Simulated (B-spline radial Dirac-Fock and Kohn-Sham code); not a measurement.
## Es: non-radiative channels of the 1s vacancy

System: atomic einsteinium, configuration [Rn] 5f11 7s1 7p1 (an excited configuration).

Model: independent-particle rates on relativistic LDA orbitals of the hole state (multipoles up to L = 3, Coulomb Auger matrix elements, transition energies from Dirac-Fock). Program: a B-spline atomic structure program. Kinetic energies are configuration averages from the vacuum level; the two-hole energies are estimated from single-hole states. The rates lack the Breit term, which in heavy atoms raises K-L1L1 and K-L1L2.

```csv
transition,kinetic energy (eV),width (meV),share (%)
K-L1L1,84449.5,259,11.0
K-L1L2,85377.9,437,18.5
K-L2L2,86188.0,23.1,1.0
K-L1L3,90913.2,187,7.9
K-L2L3,91768.6,395,16.7
K-L3L3,97292.4,112,4.8
K-L1M1,104475.1,108,4.6
K-L1M2,104874.7,104,4.4
K-L2M1,105387.9,72.7,3.1
K-L1M3,106197.2,47.7,2.0
K-L2M3,107116.1,85.6,3.6
K-L1N1,109650.6,29.3,1.2
K-L1N2,109841.3,28.3,1.2
K-L1N3,110203.8,13.1,0.6
K-L2N1,110574.8,18.7,0.8
K-L3M1,110878.1,29.5,1.2
K-L2N3,111129.5,22.6,1.0
K-L3M2,111284.3,71.0,3.0
K-L3M3,112610.3,48.8,2.1
K-L3M4,113236.4,12.6,0.5
K-L3N2,116250.7,18.2,0.8
K-L3N3,116614.0,13.0,0.5
K-M1M2,124743.9,17.5,0.7
K-M2M3,126458.0,15.7,0.7
```

The listed channels hold 92 % of the non-radiative rate. Summed by principal shells, of 2.36 eV in all: KLL 59.8 %, KLM 26.1 %, KLN 7.0 %, KMM 2.7 %, KLO 1.8 %, KMN 1.5 %.

Values without a named source are computed, but for edge energies of neutral atoms, which are taken from tables.
